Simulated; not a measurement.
Results of a calculation; reference values are marked as such.
Problem. These are the eigenvalues of the occupied orbitals of an atom or ion with whole-number occupations (eV). Level of theory: Dirac Kohn-Sham, BLYP, spin-unpolarised, spherical densities, finite nucleus; Fermi nuclear charge, rms radius of each element as measured or else 0.836 A^(1/3) + 0.57 fm (a radial shooting solver on a logarithmic mesh with Libxc functionals).

orbital  eigenvalue
1s1/2     -121650.3
2s1/2     -29274.76
2p1/2     -28718.71
2p3/2     -24930.68

Which element is it, and in what charge state? The configuration may be excited. Open shells, if any, fill j = l - 1/2 first.

Solution. Z = 91, protactinium, charge +82: Pa82+ in [He] 2s2 2p5. The list shows which subshells hold electrons but not how many an open one holds; the 1s level, -4470.6 hartree, gives Z - s = 94.6 by -(Z - s)^2/2, which with screening and relativity narrows Z to a few neighbours, and the depths of the outer levels then fix element, charge and occupations together.

Run time: the run behind this needed 0.05 s on one thread (processor not recorded).
